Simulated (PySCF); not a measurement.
How do the members of this family differ from one of them?

PySCF, B3LYP/def2-SVPD, density fitting, gas phase; each molecule at its own GFN2-xTB geometry, one conformer. Singlet excitations by full TDDFT with frozen cores and triplets by Tamm–Dancoff TDDFT. 

Torsions of the conformers computed, which needn't be the lowest (atom-mapped SMILES):
- `[CH3:1][O:2][Si@@H:3]([SiH3:4])[C:5]#[N:6]`: C1–O2–Si3–Si4 -174°
- `[CH2:1]=[N:2][CH2:3][O:4][Si@H:5]([SiH3:6])[C:7]#[N:8]`: C1–N2–C3–O4 143°, N2–C3–O4–Si5 4°, C3–O4–Si5–Si6 48°
- `[CH2:1]=[CH:2][CH2:3][O:4][Si@@H:5]([SiH3:6])[C:7]#[N:8]`: C1–C2–C3–O4 -132°, C2–C3–O4–Si5 176°, C3–O4–Si5–Si6 -174°
- `[H]/[N:8]=[CH:7]\[CH2:6][O:5][Si@H:3]([C:2]#[N:1])[SiH3:4]`: C2–Si3–O5–C6 -53°, Si3–O5–C6–C7 -178°, O5–C6–C7–N8 1°
- `[N:1]#[C:2][Si@H:3]([SiH3:4])[O:5][CH2:6][O:7][SiH3:8]`: C2–Si3–O5–C6 67°, Si3–O5–C6–O7 16°, O5–C6–O7–Si8 -167°
- `[N:1]#[C:2][Si@H:3]([SiH3:4])[O:5][CH2:6][CH2:7][OH:8]`: C2–Si3–O5–C6 173°, Si3–O5–C6–C7 47°, O5–C6–C7–O8 -63°, H–O8–C7–C6 169°

Reference: `CO[Si@@H]([SiH3])C#N`, with HOMO energy -8.49 eV, LUMO energy -1.40 eV, lowest singlet excitation 6.04 eV, lowest triplet excitation 5.59 eV, mean polarisability 86.3 au and dipole moment 3.46 D.

Changes against it:

```tsv
molecule	change	Δ HOMO energy (eV)	Δ LUMO energy (eV)	Δ lowest singlet excitation (eV)	Δ lowest triplet excitation (eV)	Δ mean polarisability (au)	Δ dipole moment (D)
[H]/N=C\CO[Si@@H]([SiH3])C#N	H on C → CH=NH	+0.98	-0.23	-0.77	-1.13	+18.0	-0.82
N#C[Si@H]([SiH3])OCO[SiH3]	H on C → OSiH3	+0.44	+0.08	-0.30	-0.18	+26.4	+0.24
N#C[Si@H]([SiH3])OCCO	H on C → CH2OH	+0.50	+0.42	-0.04	-0.06	+15.8	+3.44
```

Rows whose labels were lost:

```tsv
row	Δ HOMO energy (eV)	Δ LUMO energy (eV)	Δ lowest singlet excitation (eV)	Δ lowest triplet excitation (eV)	Δ mean polarisability (au)	Δ dipole moment (D)
P	+0.78	-0.34	-1.30	-1.51	+18.6	+0.68
Q	+0.71	-0.01	-0.30	-1.07	+24.4	+0.03
```

Problem. Which row belongs to which of `C=NCO[Si@H]([SiH3])C#N` (H on C → N=CH2) and `C=CCO[Si@@H]([SiH3])C#N` (H on C → vinyl)?

Solution. P = `C=NCO[Si@H]([SiH3])C#N` and Q = `C=CCO[Si@@H]([SiH3])C#N`. P and Q are told apart most clearly by the lowest singlet excitation (-1.30 against -0.30 eV).

Run times: 6 timed runs behind this (TDDFT B3LYP/def2-SVPD; inputs of 13 to 17 atoms) took 25 s to 1.9 min of wall time each (median 68 s), on one thread of various Arm Neoverse processors. The hosts were shared with other jobs, which can slow a run.
